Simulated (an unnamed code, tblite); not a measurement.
Removing and adding an electron: Cu(CNMe)F (C₂H₃CuFN). The state is a singlet with charge 0. Geometry: PBE-D4/def2-SVP. The unnamed code, gas phase; energy differences of separate SCF runs; the oxidised species was run as a doublet alone; the reduced species was run as a doublet alone.

Cartesian coordinates in Å:
```
Cu 1.019 2.476 -0.354
C 0.350 0.849 -0.123
N -0.101 -0.235 0.030
C -0.628 -1.527 0.219
H -0.092 -2.260 -0.419
H -1.704 -1.548 -0.049
H -0.522 -1.837 1.279
F 1.677 4.083 -0.583
```

The xTB rows come from tblite. HOMO above LUMO, or a gap near zero within one spin, warns that the state may not be the lowest or that an electron is smeared out.

Problem. Estimate orbital energies and vertical ionisation energies and electron affinities at: GFN1-xTB; GFN2-xTB; PBE-D4/def2-TZVP; PBE-D4/def2-TZVPD; r2SCAN-D4/def2-TZVP; r2SCAN-D4/def2-TZVPD; PBE0-D4/def2-TZVP; PBE0-D4/def2-TZVPD.

Solution. 
```json
{"level": "GFN1-xTB", "−HOMO (eV)": "10.29", "vertical IE (eV)": "13.35", "−LUMO (eV)": "7.94", "vertical EA (eV)": "4.67", "HOMO–LUMO gap (eV)": "2.35", "IE − EA (eV)": "8.68", "remarks": "–"}
{"level": "GFN2-xTB", "−HOMO (eV)": "9.67", "vertical IE (eV)": "13.50", "−LUMO (eV)": "7.41", "vertical EA (eV)": "3.70", "HOMO–LUMO gap (eV)": "2.26", "IE − EA (eV)": "9.81", "remarks": "–"}
{"level": "PBE-D4/def2-TZVP", "−HOMO (eV)": "5.85", "vertical IE (eV)": "9.49", "−LUMO (eV)": "2.08", "vertical EA (eV)": "–", "HOMO–LUMO gap (eV)": "3.77", "IE − EA (eV)": "–", "remarks": "–"}
{"level": "PBE-D4/def2-TZVPD", "−HOMO (eV)": "5.89", "vertical IE (eV)": "–", "−LUMO (eV)": "2.16", "vertical EA (eV)": "-0.25", "HOMO–LUMO gap (eV)": "3.73", "IE − EA (eV)": "–", "remarks": "HOMO above zero (-1 doublet), gap within one spin near zero (-1 doublet)"}
{"level": "r2SCAN-D4/def2-TZVP", "−HOMO (eV)": "5.95", "vertical IE (eV)": "9.36", "−LUMO (eV)": "1.92", "vertical EA (eV)": "–", "HOMO–LUMO gap (eV)": "4.03", "IE − EA (eV)": "–", "remarks": "–"}
{"level": "r2SCAN-D4/def2-TZVPD", "−HOMO (eV)": "5.97", "vertical IE (eV)": "–", "−LUMO (eV)": "1.97", "vertical EA (eV)": "-0.36", "HOMO–LUMO gap (eV)": "4.00", "IE − EA (eV)": "–", "remarks": "HOMO above zero (-1 doublet)"}
{"level": "PBE0-D4/def2-TZVP", "−HOMO (eV)": "7.21", "vertical IE (eV)": "9.23", "−LUMO (eV)": "1.19", "vertical EA (eV)": "–", "HOMO–LUMO gap (eV)": "6.03", "IE − EA (eV)": "–", "remarks": "–"}
{"level": "PBE0-D4/def2-TZVPD", "−HOMO (eV)": "7.25", "vertical IE (eV)": "–", "−LUMO (eV)": "1.29", "vertical EA (eV)": "-0.38", "HOMO–LUMO gap (eV)": "5.96", "IE − EA (eV)": "–", "remarks": "HOMO above zero (-1 doublet)"}
```

   A HOMO above zero means that the electron is unbound at that level or that self-interaction error raises the level; the energy of removing that electron tells which. Raw xTB energy differences between charge states are shifted by several eV; the methods need an empirical correction for them. A negative affinity means that the extra electron isn't bound; its size then hangs on the basis.

Wall times with 8 atoms in the input: PBE0-D4/def2-TZVP single point in the unnamed code (2 runs), 2.4 to 11 s each on 4 threads; PBE-D4/def2-TZVPD single point in the unnamed code (2 runs), 2.2 to 14 s each on 4 threads; PBE-D4/def2-TZVP single point in the unnamed code (2 runs), 1.6 to 17 s each on 4 threads; r2SCAN-D4/def2-TZVP single point in the unnamed code (2 runs), 3.7 to 16 s each on 4 threads; r2SCAN-D4/def2-TZVPD single point in the unnamed code (2 runs), 4.1 to 43 s each on 4 threads; PBE0-D4/def2-TZVPD single point in the unnamed code (2 runs), 3 to 46 s each on 4 threads. They ran on Arm Neoverse V1. The times give a sense of scale, and aren't a controlled comparison. The hosts were shared, and the unnamed code was a development build.
